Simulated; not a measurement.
A set of 12 reactions (hydrolysis), with CCSD(T)/CBS values in kJ/mol:

```tsv
reaction	ΔE
`CC(O)CCO` + H₂O → `CC(O)CO` + CH₃OH	62.9
`CC[SiH]([AlH2])S` + H₂O → `O[SiH]([AlH2])S` + `CC`	-90.7
`[NH2][Al]([Br])[Br]` + H₂O → `[NH2][Al]([OH])[Br]` + HBr	34.8
`O[SiH](O)/C=C\[SiH2]Cl` + H₂O → `O[SiH2]/C=C\[SiH](O)O` + HCl	9.9
`[SH][Al]([SH])[Br]` + H₂O → `[OH][Al]([SH])[SH]` + HBr	32.0
`C=C[Si](N)(Cl)OC` + H₂O → `C=C[Si](N)(O)Cl` + CH₃OH	7.4
`[AlH2][SiH]([SiH3])Cl` + H₂O → `O[SiH]([SiH3])Cl` + `[AlH3]`	-84.4
`CNC(C)C` + H₂O → `CNC(C)O` + CH₄	14.7
`N[SiH](F)CF` + H₂O → `N[SiH](F)CO` + H–F	-4.1
`CO[Si]Cl` + H₂O → `CO[Si]O` + HCl	1.8
`[CH3][Al]([OH])[O][SiH3]` + H₂O → `[OH][Al]([OH])[O][SiH3]` + CH₄	-131.5
`C[S][Hf]([F])([F])[F]` + H₂O → `[OH][Hf]([F])([F])[F]` + CH₃SH	-45.8
```

Calculated with an electronic-structure code (gas phase, PBE0-D4/def2-TZVP geometries, no zero-point term in ΔE). CBS: MP2 limit from def2 TZ/QZ plus the TZ coupled-cluster correction, frozen cores. This one scheme is used for every species. Double bonds are as drawn, so ΔE can hold a change between cis and trans. Functionals use def2-TZVPP. B3LYP here is the variant with VWN-RPA as its local correlation; programs differ in this. def2 core potentials past Kr. For Br, Hf outer-core shells are correlated without core-valence functions, which leaves a few kJ/mol of doubt a bond. Scalar relativity is left out up to krypton. Each species was taken in one conformer, which may not be the lowest. Close contacts that the SMILES don't draw, and that count in the energies: S···Al 2.51 Å in `CC[SiH]([AlH2])S`; S···Al 2.49 Å in `O[SiH]([AlH2])S`; H···Hf 2.70 Å in `C[S][Hf]([F])([F])[F]`.

Give the mean, mean absolute and largest difference (level minus CCSD(T)/CBS, kJ/mol) for: r2SCAN-D4, PBE0-D4, B3LYP-D4, ωB97X-V, ωB97M-V, B2PLYP, PBE, PBE0, MP2/def2-TZVPP, CCSD/def2-TZVPP, HF/def2-QZVPP, MP2/def2-QZVPP, MP2/CBS(def2), CCSD/CBS(def2). (Best estimate.)

The program gave:
```
          level   mean  mean absolute  largest
      r2SCAN-D4   -3.8            4.8    -12.7
        PBE0-D4    1.6            4.3     12.5
       B3LYP-D4   -5.3            6.4    -10.8
        ωB97X-V   -5.1            6.0    -10.6
        ωB97M-V   -4.1            4.9    -11.0
         B2PLYP   -7.6            8.4    -12.3
            PBE   -0.9            6.5     15.6
           PBE0   -0.8            4.6     10.5
 MP2/def2-TZVPP   -2.1            2.8     -9.7
CCSD/def2-TZVPP   -5.4            5.5     -8.0
  HF/def2-QZVPP  -13.6           15.2    -28.6
 MP2/def2-QZVPP   -0.1            2.7     -8.4
  MP2/CBS(def2)    1.6            3.9     -6.9
 CCSD/CBS(def2)   -1.7            1.9     -5.7
```

The largest T1 diagnostic in the set is 0.016, for `[OH][Hf]([F])([F])[F]` (customary mark 0.02).

CCSD(T)/CBS is a level of theory with its own doubt, and the functionals carry their triple-zeta basis error, so these figures describe this set and don't rank the functionals.

Wall times of runs on species here (2 to 16 atoms): PBE0-D4/def2-TZVPP single point (33 runs), 0.15 to 13 s each on 2 to 4 threads, plus one NVIDIA H100 GPU for 5 of the runs; r2SCAN-D4/def2-TZVPP single point (33 runs), 0.45 to 15 s each on 2 to 4 threads, plus one NVIDIA H100 GPU for 5 of the runs; B97M-V/def2-TZVPP single point (25 runs), 0.45 to 21 s each on 2 to 4 threads; wB97M-V/def2-TZVPP single point (33 runs), 0.55 to 28 s each on 2 to 4 threads, plus one NVIDIA H100 GPU for 5 of the runs; PBE0-D4/def2-TZVP relaxation (33 runs), 0.65 s to 3.1 min each on 2 to 4 threads, plus one NVIDIA H100 GPU for 7 of the runs; PBE0-D4/def2-TZVP vibrational analysis (24 runs), 0.8 s to 4.3 min each on 2 to 4 threads. They ran on various AMD EPYC, Arm Neoverse and Intel Xeon processors (where recorded). Some hosts and some GPUs were shared with other jobs. The program was a development build.
